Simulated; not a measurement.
`[OH][SnH]([F])[O][SiH3]` → `O[SiH3]` + `[OH][Sn][F]` at 298.15 K and 1 bar (stannylene formation by 1,1-elimination).

Calculated with an electronic-structure code (gas phase, PBE0-D4/def2-TZVP geometries, no zero-point term in ΔE). CCSD(T)/CBS adds triple-zeta CCSD(T) − MP2 to the extrapolated MP2 energy (def2 sets, frozen cores). Elements past krypton have def2 core potentials. For Sn outer-core shells are correlated without core-valence functions, which leaves a few kJ/mol of doubt a bond. Each species was taken in one conformer, which may not be the lowest.

| species | CCSD(T)/CBS energy (Eh) | H − E (kJ/mol) | S (J/(mol·K)) |
| --- | --- | --- | --- |
| `[OH][SnH]([F])[O][SiH3]` | -756.36118 | 160.9 | 411.2 |
| `O[SiH3]` | -366.69042 | 113.5 | 257.8 |
| `[OH][Sn][F]` | -389.66871 | 51.5 | 292.7 |

H − E and S are ideal-gas, rigid-rotor, harmonic terms from PBE0-D4/def2-TZVP, for one conformer and one mirror image of each species. 1 Eh = 2625.50 kJ/mol, R = 8.31446 J/(mol·K).

Problem. By hand: ΔE, ΔH, ΔS and ΔG.

Solution. ΔE = (-366.69042) + (-389.66871) − (-756.36118) = 0.00205 Eh = 5.4 kJ/mol. Δ(H − E) = 113.5 + 51.5 − 160.9 = 4.1, so ΔH = 9.5 kJ/mol. ΔS = 257.8 + 292.7 − 411.2 = 139.3 J/(mol·K). ΔG = 9.5 − 298.15 × (139.3)/1000 = -32.0 kJ/mol.

Problem. By hand: the equilibrium constant, and the temperature at which ΔG would vanish if ΔH and ΔS stayed fixed.

Solution. log₁₀ K = −ΔG/(RT ln 10) = 5.6. ΔG = 0 at ΔH/ΔS = 68 K, though so small a ΔH makes that figure unsure.

The number of gas molecules changes by +1, which sets the sign of ΔS. A doubt of 5 kJ/mol in ΔE shifts log₁₀ K by 0.9 here. Other conformers and mirror images would add mixing entropy, several J/(mol·K) or more a flexible species. Modes under 60 cm⁻¹, often nearly free rotors, make the harmonic entropy too high. These are equilibria of isolated gas molecules and say nothing of rates. Largest T1 diagnostic: 0.018 (customary marks: 0.02 for closed shells, 0.045 for open ones).

Wall-clock times of runs on species here (4 to 10 atoms): PBE0-D4/def2-TZVP relaxation (3 runs), 6 s to 1.7 min each; PBE0-D4/def2-TZVP vibrational analysis (3 runs), 15 s to 2.9 min each. They ran on 2 to 4 threads of Arm Neoverse V1 or Arm Neoverse V2 (where recorded). Some hosts were shared, and the program was a development build.
